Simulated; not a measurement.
Values are calculated unless marked as measured or tabulated.
Species: Cf II. Configuration: [Rn] 5f10 7s1. Level of theory: scalar-relativistic Kohn-Sham, PBE, spin-polarised, spherical densities, finite nucleus; open shells are filled with parallel spins first (spin-orbit coupling, left out, can overturn this in heavy ions); Fermi nuclear charge, rms radius 5.84 fm (estimated from 0.836 A^(1/3) + 0.57 fm); hard spherical wall at 10 bohr (a radial shooting solver on a logarithmic mesh with Libxc functionals).

Unscreened Slater integrals over Kohn-Sham orbitals (eV). They are taken over the spin-up orbitals. Empty in this configuration: 6d.

F0(7s,7s): 6.9352
F0(7s,5f): 8.7591
G3(7s,5f): 0.51104
F0(7s,6p): 8.4907
G1(7s,6p): 0.89077
F0(7s,6s): 8.6958
G0(7s,6s): 0.32564
F0(7s,6d): 7.4418
G2(7s,6d): 3.1645
F0(5f,5f): 21.150
F2(5f,5f): 10.328
F4(5f,5f): 6.6935
F6(5f,5f): 4.8979
F0(5f,6p): 16.773
F2(5f,6p): 7.3276
G2(5f,6p): 4.8783
G4(5f,6p): 3.5643
F0(5f,6s): 19.623
G3(5f,6s): 6.1270
F0(5f,6d): 10.630
F2(5f,6d): 3.0205
F4(5f,6d): 1.5279
G1(5f,6d): 1.7322
G3(5f,6d): 1.2442
G5(5f,6d): 0.92135
F0(6p,6p): 14.867
F2(6p,6p): 8.0880
F0(6p,6s): 16.415
G1(6p,6s): 9.9757
F0(6p,6d): 10.196
F2(6p,6d): 4.3401
G1(6p,6d): 4.4537
G3(6p,6d): 2.7509
F0(6s,6s): 18.811
F0(6s,6d): 10.580
G2(6s,6d): 1.9154
F0(6d,6d): 8.3053
F2(6d,6d): 4.2261
F4(6d,6d): 2.7420

Derived for the open shells (J is the average intra-shell exchange parameter used in DFT+U). 5f: F4/F2 = 0.648, F6/F2 = 0.474, J = (286 F2 + 195 F4 + 250 F6)/6435 = 0.8521 eV.

Timing: the calculation behind this took 0.48 s of wall time on one thread (processor not recorded).
